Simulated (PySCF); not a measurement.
Match the calculated data to a structure.

All candidates are C7H11FSi2.

* 1H NMR: chemical shifts (computed TMS as zero) by class: 7.60 (1 H), 7.57 (1 H), 7.49 (1 H), 4.91 (2 H), 4.55 (3 H), 0.43 (3 H) ppm [GIAO PBE0/pcSseg-1]
* Dipole: 1.73 D [PBE0/pcSseg-1]
* NMR, other nuclei: isotropic shieldings of nuclei other than C and H, by class: 277 (1 F), 404 (1 Si), 417 (1 Si) ppm [GIAO PBE0/pcSseg-1]
* Rotational structure: rotational constants A, B, C: 2.123, 0.499, 0.409 GHz [GFN2-xTB]
* 13C NMR: chemical shifts (computed TMS as zero) by class: 176.6 (1 C), 140.1 (1 C), 139.2 (1 C), 135.8 (1 C), 127.6 (1 C), 126.9 (1 C), -9.6 (1 C) ppm [GIAO PBE0/pcSseg-1]

The electronic properties come from PySCF, for the isolated species, density fitting. Levels stand in brackets. Isolated species at its GFN2-xTB geometry (one conformer only). NMR classes are plain means over equivalent atoms (diastereotopic ones count apart unless rotation or inversion swaps them), as if these changed places fast.

Problem. Which candidate is it?
A. `C#C[Si@@]1(F)C=C(CCC)[SiH2]1`
B. `C[SiH2]c1ccc([SiH3])cc1F`
C. `CC#C[SiH2]C#C[C@@H](F)[SiH2]C`

Solution. B. It is `C[SiH2]c1ccc([SiH3])cc1F`. Numbering: `[CH3:1][SiH2:2][c:3]1[cH:4][cH:5][c:6]([SiH3:7])[cH:8][c:9]1[F:10]`. Its formula, C7H11FSi2, gives 4 degrees of unsaturation: 1 ring and 3 π bonds in the structure found (Kekulé form). 7 carbons fall into 7 classes; from least to most shielded: aromatic C–F carbon [C9] (176.6 ppm), substituted aromatic carbon [C6] (140.1 ppm), aromatic CH carbon [C4] (139.2 ppm), aromatic CH carbon [C5] (135.8 ppm), substituted aromatic carbon [C3] (127.6 ppm), aromatic CH carbon [C8] (126.9 ppm), Si-methyl carbon [C1] (-9.6 ppm). Hydrogen classes from least to most shielded: 1 H on an aromatic CH carbon, C4 (7.60 ppm), 1 H on an aromatic CH carbon, C5 (7.57 ppm), 1 H on an aromatic CH carbon, C8 (7.49 ppm), 2 H on an SiH2 silicon, Si2 (4.91 ppm), 3 H on an SiH3 silicon, Si7 (4.55 ppm), 3 H on an Si-methyl carbon, C1 (0.43 ppm). The other shieldings belong to: 277 ppm, aryl fluorine [F10]; 404 ppm, SiH2 silicon [Si2]; 417 ppm, SiH3 silicon [Si7]. By its constants the optimised geometry is an asymmetric top.

The others, at the same levels:
- `CC#C[SiH2]C#C[C@@H](F)[SiH2]C` fails: its computed 13C shifts are 113.6 (1 C), 110.8 (1 C), 99.4 (1 C), 80.3 (1 C), 80.1 (1 C), 6.1 (1 C), -10.7 (1 C) ppm, 1H shifts are 5.58 (1 H), 4.86 (1 H), 4.78 (1 H), 4.38 (1 H), 4.21 (1 H), 2.10 (3 H), 0.56 (3 H) ppm and rotational constant A is 1.259 GHz (against 2.123 GHz).
- `C#C[Si@@]1(F)C=C(CCC)[SiH2]1` fails: its computed 13C shifts are 190.2 (1 C), 169.6 (1 C), 104.6 (1 C), 88.0 (1 C), 48.4 (1 C), 28.7 (1 C), 17.1 (1 C) ppm, 1H shifts are 7.25 (1 H), 4.97 (1 H), 4.81 (1 H), 2.41 (1 H), 2.35 (1 H), 2.21 (1 H), 1.66 (1 H), 1.36 (1 H), 1.15 (3 H) ppm and dipole moment is 2.30 D (against 1.73 D).

Each candidate is one conformer, not necessarily the lowest. The conformers computed, where there is a choice (atom-mapped SMILES and torsion angles):
- `[CH3:1][SiH2:2][c:3]1[cH:4][cH:5][c:6]([SiH3:7])[cH:8][c:9]1[F:10]`: C1–Si2–C3–C4 -1°
- `[CH3:1][C:2]#[C:3][SiH2:4][C:5]#[C:6][C@@H:7]([F:8])[SiH2:9][CH3:10]`: C6–C7–Si9–C10 -50°
- `[CH:1]#[C:2][Si@@:3]1([F:4])[CH:5]=[C:6]([CH2:7][CH2:8][CH3:9])[SiH2:10]1`: C5–C6–C7–C8 -122°, C6–C7–C8–C9 180°

Time and hardware: 3 timed runs behind this (PBE0/pcSseg-1 NMR shielding; inputs of 21 atoms) took 60 s to 1.7 min of wall time each, on one thread of Arm Neoverse N1 or Arm Neoverse V2. The hosts were shared, so the times are rough.
